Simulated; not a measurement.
Input (B3LYP-D3(BJ)/def2-TZVP):

Input:
```yaml
crystal:
  periodic: [false, false, false]
  atoms:
    - {symbol: B, position_ang: [-0.71618200, -0.14071026, -0.32651194]}
    - {symbol: N, position_ang: [0.70491245, -0.08080215, -0.04286218]}
    - {symbol: H, position_ang: [-1.34354222, -0.64680406, 0.57405631]}
    - {symbol: H, position_ang: [-1.22785860, 0.95429448, -0.34188873]}
    - {symbol: H, position_ang: [1.10377247, 0.36241744, 0.77956407]}
    - {symbol: H, position_ang: [1.42459861, -0.46910770, -0.63256324]}
basis:
  gaussian:
    orbitals: def2-TZVP
hamiltonian:
  xc: b3lyp
  dispersion: d3bj
magnetization: {spin_polarized: true, initial_magnetization: 2}
relax: {f_tol: 0.002, max_steps: 150}
```

Output:

```
WARN dft: RAYON_NUM_THREADS=1 ignored (pool sized by the plan → 1); use --threads N
Functional definition: B3LYP
integrals: 0.01 GiB planned
500 factors; their error is unknown
mean field: 0.22 GiB planned
mean field evaluation 1: about -2224.0474 eV, gradient 3.5e1 eV
mean field evaluation 2: about -2218.2599 eV, gradient 4.9e1 eV
mean field evaluation 4: about -2229.2706 eV, gradient 3.0e0 eV
mean field evaluation 8: about -2229.3199 eV, gradient 6.8e-2 eV
mean field evaluation 16: about -2229.3183 eV, gradient 4.2e-5 eV
mean field -2229.31832569 eV, -81.9259373830 hartree, gradient 4.2e-5 eV, S^2 2.005420; 0 other end points of the search recorded, 0 dependent functions left out
the calculation of the forces begins
reference -2229.31854296 eV, -81.9259453675 hartree; 9, 7 occupied and 77, 79 virtual orbitals, 500 factors
relax step   1: F+E_penalty+E_count = -2229.41643924 eV  Δ(F+E_penalty+E_count) = +0.000e0 eV  max|allowed force component| = 6.208e-1 eV/Å  Δτ_max = 0.0000 Å  (27 SCF iters, accepted)
these checks for a lower state are left out or cut short: starts, cluster_reference, orbital_swaps, neighbouring_geometries, increment
integrals: 0.01 GiB planned
500 factors; their error is unknown
mean field: 0.22 GiB planned
mean field -2229.33426671 eV, -81.9265232044 hartree, gradient 1.5e-5 eV, S^2 2.005539; 0 other end points of the search recorded, 0 dependent functions left out
the calculation of the forces begins
reference -2229.33448535 eV, -81.9265312395 hartree; 9, 7 occupied and 77, 79 virtual orbitals, 500 factors
relax step   2: F+E_penalty+E_count = -2229.43217872 eV  Δ(F+E_penalty+E_count) = -1.574e-2 eV  max|allowed force component| = 3.202e-1 eV/Å  Δτ_max = 0.0220 Å  (33 SCF iters, accepted)
these checks for a lower state are left out or cut short: starts, cluster_reference, orbital_swaps, neighbouring_geometries, increment
integrals: 0.01 GiB planned
500 factors; their error is unknown
mean field: 0.22 GiB planned
mean field -2229.33727960 eV, -81.9266339263 hartree, gradient 1.5e-5 eV, S^2 2.005616; 0 other end points of the search recorded, 0 dependent functions left out
the calculation of the forces begins
reference -2229.33749873 eV, -81.9266419792 hartree; 9, 7 occupied and 77, 79 virtual orbitals, 500 factors
relax step   3: F+E_penalty+E_count = -2229.43514999 eV  Δ(F+E_penalty+E_count) = -2.971e-3 eV  max|allowed force component| = 1.070e-1 eV/Å  Δτ_max = 0.0089 Å  (33 SCF iters, accepted)
these checks for a lower state are left out or cut short: starts, cluster_reference, orbital_swaps, neighbouring_geometries, increment
integrals: 0.01 GiB planned
500 factors; their error is unknown
mean field: 0.22 GiB planned
mean field evaluation 32: about -2229.3374 eV, gradient 4.6e-3 eV
mean field -2229.33571131 eV, -81.9265762927 hartree, gradient 1.5e-5 eV, S^2 2.005618; 0 other end points of the search recorded, 0 dependent functions left out
the calculation of the forces begins
reference -2229.33592994 eV, -81.9265843272 hartree; 9, 7 occupied and 77, 79 virtual orbitals, 500 factors
relax step   4: F+E_penalty+E_count = -2229.43374901 eV  Δ(F+E_penalty+E_count) = +1.401e-3 eV  max|allowed force component| = 1.630e-1 eV/Å  Δτ_max = 0.0148 Å  (32 SCF iters, rejected (line search))
these checks for a lower state are left out or cut short: starts, cluster_reference, orbital_swaps, neighbouring_geometries, increment
integrals: 0.01 GiB planned
500 factors; their error is unknown
mean field: 0.22 GiB planned
mean field -2229.33775348 eV, -81.9266513411 hartree, gradient 1.5e-5 eV, S^2 2.005627; 0 other end points of the search recorded, 0 dependent functions left out
the calculation of the forces begins
reference -2229.33797274 eV, -81.9266593986 hartree; 9, 7 occupied and 77, 79 virtual orbitals, 500 factors
relax step   5: F+E_penalty+E_count = -2229.43560543 eV  Δ(F+E_penalty+E_count) = -4.554e-4 eV  max|allowed force component| = 4.199e-2 eV/Å  Δτ_max = 0.0074 Å  (33 SCF iters, accepted)
these checks for a lower state are left out or cut short: starts, cluster_reference, orbital_swaps, neighbouring_geometries, increment
integrals: 0.01 GiB planned
500 factors; their error is unknown
mean field: 0.22 GiB planned
mean field -2229.33748239 eV, -81.9266413786 hartree, gradient 1.4e-5 eV, S^2 2.005648; 0 other end points of the search recorded, 0 dependent functions left out
the calculation of the forces begins
reference -2229.33770072 eV, -81.9266494021 hartree; 9, 7 occupied and 77, 79 virtual orbitals, 500 factors
relax step   6: F+E_penalty+E_count = -2229.43545798 eV  Δ(F+E_penalty+E_count) = +1.474e-4 eV  max|allowed force component| = 6.787e-2 eV/Å  Δτ_max = 0.0138 Å  (33 SCF iters, rejected (line search))
these checks for a lower state are left out or cut short: starts, cluster_reference, orbital_swaps, neighbouring_geometries, increment
integrals: 0.01 GiB planned
500 factors; their error is unknown
mean field: 0.22 GiB planned
mean field -2229.33793747 eV, -81.9266581024 hartree, gradient 1.4e-5 eV, S^2 2.005644; 0 other end points of the search recorded, 0 dependent functions left out
the calculation of the forces begins
reference -2229.33815636 eV, -81.9266661466 hartree; 9, 7 occupied and 77, 79 virtual orbitals, 500 factors
relax step   7: F+E_penalty+E_count = -2229.43583667 eV  Δ(F+E_penalty+E_count) = -2.312e-4 eV  max|allowed force component| = 2.529e-3 eV/Å  Δτ_max = 0.0065 Å  (33 SCF iters, accepted)
these checks for a lower state are left out or cut short: starts, cluster_reference, orbital_swaps, neighbouring_geometries, increment
integrals: 0.01 GiB planned
500 factors; their error is unknown
mean field: 0.22 GiB planned
mean field evaluation 64: about -2229.3379 eV, gradient 1.4e-5 eV
mean field -2229.33793686 eV, -81.9266580800 hartree, gradient 1.4e-5 eV, S^2 2.005645; 0 other end points of the search recorded, 0 dependent functions left out
the calculation of the forces begins
reference -2229.33815575 eV, -81.9266661240 hartree; 9, 7 occupied and 77, 79 virtual orbitals, 500 factors
relax step   8: F+E_penalty+E_count = -2229.43583711 eV  Δ(F+E_penalty+E_count) = -4.476e-7 eV  max|allowed force component| = 1.751e-3 eV/Å  Δτ_max = 0.0010 Å  (24 SCF iters, accepted)
integrals: 0.01 GiB planned
500 factors; their error is unknown
mean field: 0.22 GiB planned
mean field -2229.33793686 eV, -81.9266580800 hartree, gradient 1.4e-5 eV, S^2 2.005645; 1 other end points of the search recorded, 0 dependent functions left out
the calculation of the forces begins
reference -2229.33815575 eV, -81.9266661240 hartree; 9, 7 occupied and 77, 79 virtual orbitals, 500 factors
Total energy: -2229.43605600 eV, -81.9302638920 hartree
Atom 0 at    -0.693902    -0.140074    -0.322806 Å, force     0.000280     0.001079     0.000353 eV/Å
Atom 1 at     0.720000    -0.079914    -0.040995 Å, force     0.000918    -0.001751     0.000877 eV/Å
Atom 2 at    -1.370742    -0.652017     0.578325 Å, force     0.000293    -0.000241    -0.000734 eV/Å
Atom 3 at    -1.254851     0.963139    -0.346866 Å, force     0.000159    -0.000160     0.000577 eV/Å
Atom 4 at     1.114768     0.363359     0.784607 Å, force    -0.001035     0.000921    -0.001383 eV/Å
Atom 5 at     1.430428    -0.475205    -0.642472 Å, force    -0.000615     0.000152     0.000311 eV/Å
Dipole moment:     0.618290     0.093686     0.241440 e Å
```
